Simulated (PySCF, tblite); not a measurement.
Isomers of C5H13FSi2. Calculated harmonic vibrations of the isolated species, GFN2-xTB (tblite), most abundant isotopes, no scaling. The method is semi-empirical: single wavenumbers can be off by several per cent or more. Modes of hydrogen on silicon can be 10 to 20 % off. One conformer each.

Electronic energies: PBE0/pcSseg-1 single points on the GFN2-xTB geometries (PySCF, gas phase).

```
                          SMILES  electronic energy, lowest = 0 (kcal/mol)
       C[SiH2]C[C@@H]1CC[Si@H]1F                                       0.0
   F[C@@H]1[SiH2]CC[C@H]1C[SiH3]                                      39.9
         CC[SiH2]C/C=C(/F)[SiH3]                                      53.7
C[Si@@H]1C[C@@H](F)C[C@H]1[SiH3]                                      21.0
    CC[Si@@H]1C[Si@H](C)[C@@H]1F                                      29.8
```

Task: How do GFN2-xTB zero-point energies change the relative energies?

Result: 
```csv
SMILES,ZPE (kcal/mol),of it from modes above 1550 cm⁻¹,electronic (kcal/mol),"with ZPE, lowest = 0 (kcal/mol)",lowest mode (cm⁻¹),rings
C[SiH2]C[C@@H]1CC[Si@H]1F,102.7,52.5,0.0,0.0,24,1
C[Si@@H]1C[C@@H](F)C[C@H]1[SiH3],101.3,51.3,21.0,19.6,58,1
CC[Si@@H]1C[Si@H](C)[C@@H]1F,102.9,53.7,29.8,30.0,56,1
F[C@@H]1[SiH2]CC[C@H]1C[SiH3],100.7,50.1,39.9,37.9,55,1
CC[SiH2]C/C=C(/F)[SiH3],98.3,52.8,53.7,49.3,34,0
```

The zero-point energies span 4.6 kcal/mol, from `CC[SiH2]C/C=C(/F)[SiH3]` to `CC[Si@@H]1C[Si@H](C)[C@@H]1F`. The order is unchanged.

Task: And how do the electronic energies of GFN2-xTB itself compare?

Result: `C[SiH2]C[C@@H]1CC[Si@H]1F` 0.0; `C[Si@@H]1C[C@@H](F)C[C@H]1[SiH3]` 21.0; `CC[Si@@H]1C[Si@H](C)[C@@H]1F` 52.5; `F[C@@H]1[SiH2]CC[C@H]1C[SiH3]` 17.9; `CC[SiH2]C/C=C(/F)[SiH3]` 39.9 kcal/mol, lowest = 0. Against the energies above, taken from the same isomer `C[SiH2]C[C@@H]1CC[Si@H]1F`, the largest difference is 22.7 kcal/mol.

Task: What do entropy and thermal enthalpy add at 298.15 K and 1 bar (rigid rotor, harmonic oscillator, one conformer each)?

Result: 
```csv
SMILES,point group,symmetry number,S (cal/(mol K)),H − H(0) (kcal/mol),ZPE + H − H(0) − TS (kcal/mol)
C[Si@@H]1C[C@@H](F)C[C@H]1[SiH3],C1,1,103.7,7.69,78.1
CC[Si@@H]1C[Si@H](C)[C@@H]1F,C1,1,107.5,8.18,79.1
F[C@@H]1[SiH2]CC[C@H]1C[SiH3],C1,1,100.3,7.28,78.1
CC[SiH2]C/C=C(/F)[SiH3],C1,1,113.3,8.54,73.0
```

Not tabulated: `C[SiH2]C[C@@H]1CC[Si@H]1F` (lowest mode only 24 cm⁻¹).

Wall times with 21 atoms in the input: PBE0/pcSseg-1 NMR shielding in PySCF (5 runs), 47 to 81 s each. They ran on one thread of Arm Neoverse N1 or Arm Neoverse V1. Each time covers all that its run computed. The hosts were shared with other jobs.
